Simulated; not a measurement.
Isolated molecules relaxed with PBE0-D4/def2-TZVP; ΔE leaves out vibrations. CCSD(T)/CBS is the MP2 limit (def2-TZVPP, def2-QZVPP) plus CCSD(T) − MP2 in def2-TZVPP, frozen cores. This one scheme is used for every species. DFT in def2-TZVPP. B3LYP here is the variant with VWN-RPA as its local correlation; programs differ in this. Each species was taken in one conformer, which may not be the lowest.

`BC(=O)O` + `O[SiH2]S[SiH3]` → `BO[SiH2]S[SiH3]` + `O=CO`  (ligand exchange at a B–C bond)

```
             level  ΔE (kJ/mol)  difference from CCSD(T)/CBS
            PBE-D4       -122.1                         10.4
         r2SCAN-D4       -127.1                          5.4
           ωB97X-V       -132.0                          0.5
           ωB97M-V       -133.7                         -1.2
            B2PLYP       -132.4                          0.1
               PBE       -119.3                         13.2
             B3LYP       -129.3                          3.2
SCS-MP2/def2-TZVPP       -137.9                         -5.4
   CCSD/def2-TZVPP       -135.7                         -3.2
CCSD(T)/def2-TZVPP       -134.8                         -2.3
     HF/def2-QZVPP       -141.3                         -8.8
    MP2/def2-QZVPP       -136.0                         -3.5
SCS-MP2/def2-QZVPP       -136.9                         -4.4
      HF/CBS(def2)       -141.5                         -9.0
     MP2/CBS(def2)       -134.7                         -2.2
    CCSD/CBS(def2)       -133.4                         -0.9
       CCSD(T)/CBS       -132.5                            0
```

Largest T1 diagnostic among the species: 0.019.

From PBE to PBE0 (25 % exact exchange), in def2-TZVPP and without D4, ΔE moves by −6.7 kJ/mol. The D4 term adds −4.4 kJ/mol with B3LYP and −2.7 kJ/mol with PBE0; it sums over pairs of atoms, weighted by their polarisabilities, and B3LYP, whose exchange is more repulsive, gets the larger term.

CCSD(T)/CBS has its own doubt, a few kJ/mol and more with outer-core shells, so smaller differences from it don't rank the levels.

Wall-clock times of runs on species here (5 to 12 atoms): PBE-D4/def2-TZVPP single point (4 runs), 1.4 to 4.4 s each on 2 to 4 threads; B97M-V/def2-TZVPP single point (2 runs), 3.7 to 6 s each on 2 threads; wB97X-V/def2-TZVPP single point (4 runs), 3.2 to 15 s each on 2 to 4 threads; MP2/def2-QZVPP single point (3 runs), 11 to 39 s each on 2 to 4 threads; PBE0-D4/def2-TZVP relaxation (4 runs), 11 s to 2.4 min each on 2 to 4 threads; CCSD(T)/def2-QZVPP single point, 8 min on 2 threads. They ran on AMD EPYC or Arm Neoverse V1 (where recorded). Some hosts were shared, and the program was a development build.
